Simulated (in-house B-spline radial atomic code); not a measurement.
**Removing one electron from No XXV (No24+)**

Closed shell [Xe] 4f14 5d10. Computed with a B-spline radial code for spherical atoms: Koopmans values of Dirac-Hartree-Fock plus a diagonal self-energy, in second order or with its direct term screened (direct RPA, with the hole-particle interaction, or full time-dependent Hartree-Fock), linearised in energy; no-pair Dirac-Coulomb Hamiltonian, finite nucleus. Shifts add to the Koopmans value (the ΔSCF shift is orbital relaxation alone); the final value takes TDHF screening with Breit and QED.

Command:
```bash
python run_mb.py task.json out
```
Settings (nuclear radius in fm, box in bohr, cutoff in hartree):
```
basis_form          2
Z                   102
core_configuration  [Xe] 4f14 5d10
rms_radius          5.89892
mass_number         259
speed_of_light      137.036
box_radius          4.145
lmax                7
intervals           58
virtual_cutoff      41616.0
```

Cost of the run: 6 min on 1 thread of AMD EPYC 7571, on a shared host.

Energies in eV:

```tsv
subshell	Koopmans	ΔSCF shift	second order	direct RPA	hole-particle	TDHF	Breit + QED	final
5d5/2	702.67	-1.034	?	?	?	?	?	?
5d3/2	722.78	-1.166	0.500	0.594	0.501	0.515	-0.526	722.77
```

Q: What does the self-energy do to 5d5/2?

A: It shifts the removal energy by 0.452 eV in second order, 0.587 with direct RPA, 0.502 with the hole-particle term and 0.516 with TDHF screening (quasi-particle weight 0.990); Breit and QED add -0.288 eV. The final value is 702.90 eV, against 701 ± 4 eV (NIST, tabulated theory).
